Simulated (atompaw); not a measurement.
**Cutoff test, Co, PAW (atompaw)**

cobalt (Co), PAW, made with atompaw 4.2.0.5 (PBE, scalar-relativistic). Core [Ne], reference 3s2 3p6 3d7 4s2 4p0. Waves: 3s (bound); 4s (bound); 3p (bound); 4p (bound, empty); 3d (bound); 3d channel at 0.4 Ry. Local part: troulliermartins scheme with l = 3 at -0.5 Ry, radius 1.30 bohr. Core correction: smooth core density matched at 1.20 bohr. Augmentation charge: sinc compensation charge, radius 1.20 bohr; PAW radius 1.65 bohr; waves and projectors: bloechl.

The pseudo-atom Hamiltonian at the reference potential is diagonalised in spherical Bessel functions j_l(qr) that vanish at 20 bohr, with q² up to the cutoff. All-electron valence levels (Ry): 3s -7.5266, 4s -0.4020, 3p -4.8242, 4p -0.0938, 3d -0.6030.

Q: How do the lowest levels (Ry) of each channel move with the cutoff, and are there ghosts?

A:

```json
{"cutoff (Ry)": "8", "s #1": "-3.7345", "s #2": "-0.2340", "p #1": "-1.3567", "p #2": "-0.0077", "d #1": "0.0593", "d #2": "0.1379", "f #1": "0.1119", "f #2": "0.2369", "Σ f·Δε (mRy)": "33361.4"}
{"cutoff (Ry)": "15", "s #1": "-5.8125", "s #2": "-0.3485", "p #1": "-2.7271", "p #2": "-0.0394", "d #1": "0.0578", "d #2": "0.1304", "f #1": "0.1119", "f #2": "0.2369", "Σ f·Δε (mRy)": "20743.4"}
{"cutoff (Ry)": "25", "s #1": "-7.1555", "s #2": "-0.3913", "p #1": "-3.9369", "p #2": "-0.0680", "d #1": "0.0155", "d #2": "0.0740", "f #1": "0.1119", "f #2": "0.2368", "Σ f·Δε (mRy)": "10416.6"}
{"cutoff (Ry)": "40", "s #1": "-7.5051", "s #2": "-0.4007", "p #1": "-4.6280", "p #2": "-0.0867", "d #1": "-0.3819", "d #2": "0.0625", "f #1": "0.1119", "f #2": "0.2368", "Σ f·Δε (mRy)": "2770.3"}
{"cutoff (Ry)": "60", "s #1": "-7.5194", "s #2": "-0.4018", "p #1": "-4.8102", "p #2": "-0.0930", "d #1": "-0.5675", "d #2": "0.0619", "f #1": "0.1119", "f #2": "0.2368", "Σ f·Δε (mRy)": "347.2"}
{"cutoff (Ry)": "90", "s #1": "-7.5244", "s #2": "-0.4019", "p #1": "-4.8234", "p #2": "-0.0938", "d #1": "-0.6021", "d #2": "0.0618", "f #1": "0.1119", "f #2": "0.2368", "Σ f·Δε (mRy)": "15.5"}
{"cutoff (Ry)": "120", "s #1": "-7.5264", "s #2": "-0.4020", "p #1": "-4.8239", "p #2": "-0.0938", "d #1": "-0.6029", "d #2": "0.0618", "f #1": "0.1119", "f #2": "0.2368", "Σ f·Δε (mRy)": "2.8"}
{"cutoff (Ry)": "180", "s #1": "-7.5266", "s #2": "-0.4020", "p #1": "-4.8242", "p #2": "-0.0938", "d #1": "-0.6030", "d #2": "0.0618", "f #1": "0.1119", "f #2": "0.2368", "Σ f·Δε (mRy)": "0.1"}
{"cutoff (Ry)": "400", "s #1": "-7.5266", "s #2": "-0.4020", "p #1": "-4.8242", "p #2": "-0.0938", "d #1": "-0.6030", "d #2": "0.0618", "f #1": "0.1119", "f #2": "0.2368", "Σ f·Δε (mRy)": "0.0"}
```

Result: no extra level below or beside the all-electron valence levels (s, p, d, f tested); 10 mRy is reached at 100 Ry and 1 mRy at 140 Ry.

Cost: the atompaw run behind this took 14 s of wall time on one thread (processor not recorded).
